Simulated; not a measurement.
Ionisation ladder of astatine, from At LXXIII to At LXXVII (ions without a valid solution omitted). Each ion is in the ground configuration listed by NIST, and IE = E(next ion) - E(this ion). Calculated with a radial shooting solver on a logarithmic mesh with Libxc functionals: scalar-relativistic Kohn-Sham, SCAN, spin-polarised, spherical densities, finite nucleus; open shells are filled with parallel spins first (spin-orbit coupling, left out, can overturn this in heavy ions); meta-GGA in the generalised Kohn-Sham scheme; Fermi nuclear charge, rms radius 5.5391 fm.

[
 {"species": "At LXXIII", "configuration": "[Ne] 3s2 3p1", "E (hartree)": "-16148.3140", "IE, Delta-SCF (eV)": "8985.7", "-e(HOMO) (eV)": "8921.5", "HOMO": "3p up", "IE, NIST (eV)": "9500", "kind": "theory", "error (eV)": "-514.3"},
 {"species": "At LXXVI", "configuration": "[Ne]", "E (hartree)": "-15087.6562", "IE, Delta-SCF (eV)": "21984", "-e(HOMO) (eV)": "21804", "HOMO": "2p", "IE, NIST (eV)": "21210", "kind": "theory", "error (eV)": "+774.1"},
 {"species": "At LXXVII", "configuration": "[He] 2s2 2p5", "E (hartree)": "-14279.7544", "IE, Delta-SCF (eV)": "22364", "-e(HOMO) (eV)": "22186", "HOMO": "2p down", "IE, NIST (eV)": "21600", "kind": "theory", "error (eV)": "+763.5"}
]

Reference values: NIST Atomic Spectra Database (exp. = measured, semi-emp. = semi-empirical, theory = theoretical value adopted there). The ionisation energy per charge of the ion left behind rises most, in proportion, at At LXXVI ([Ne]), from 123.09 to 289.26 eV. Open shells are spherical and high-spin; term and fine-structure splittings are not resolved. Spin-orbit splitting is averaged out at the scalar-relativistic level.

Timing: 5 timed runs behind this needed 0.07 to 2.7 s of wall time each (median 0.08 s), on one thread (processor not recorded).
